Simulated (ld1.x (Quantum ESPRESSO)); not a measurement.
**Building the TM potential for Tm (Z = 69) (Wu–Cohen, scalar-relativistic).**

Tm, norm-conserving Troullier–Martins (Kleinman–Bylander form), made with ld1.x (Quantum ESPRESSO) 7.5 (Wu–Cohen, scalar-relativistic). Core [Kr] 4d10, reference 4f13 5s2 5p6 5d0 6s2 6p0. Waves: 5s (bound): rc 1.25 bohr; 5p (bound): rc 2.25 bohr; 5d (bound, empty): rc 3.55 bohr; 4f (bound): rc 0.90 bohr. Local part: all-electron potential smoothed inside 1.90 bohr (lloc = -2). Core correction: none.

Occupied shells without a wave of their own: 6s. They enter only through the test configuration that unscreens the potential.

All-electron outer shells of the reference configuration (Wu–Cohen, scalar-relativistic, ld1.x):

```csv
shell,level (eV),outermost node (bohr),outermost maximum (bohr)
4p,-326.17,0.26,0.49
4d,-171.55,0.24,0.50
5s,-53.41,0.59,1.10
5p,-26.93,0.63,1.26
6s,-3.89,1.49,3.33
4f,-3.12,–,0.50
6p,-1.08,1.84,4.61
5d,-0.80,0.72,2.10
```

Q: Does the generator finish with these settings?

A: No. ld1.x (Quantum ESPRESSO) 7.5 stopped with "run_pseudo: Errors in PS-KS equation": the pseudo-atom solver did not find the valence states with the expected number of nodes, which is the usual sign of a ghost state. Before that it printed "Warning: n=4, l=3 expected 0 nodes, found 1".

The calculation behind this lasted 0.67 s of wall time on one thread (processor not recorded).
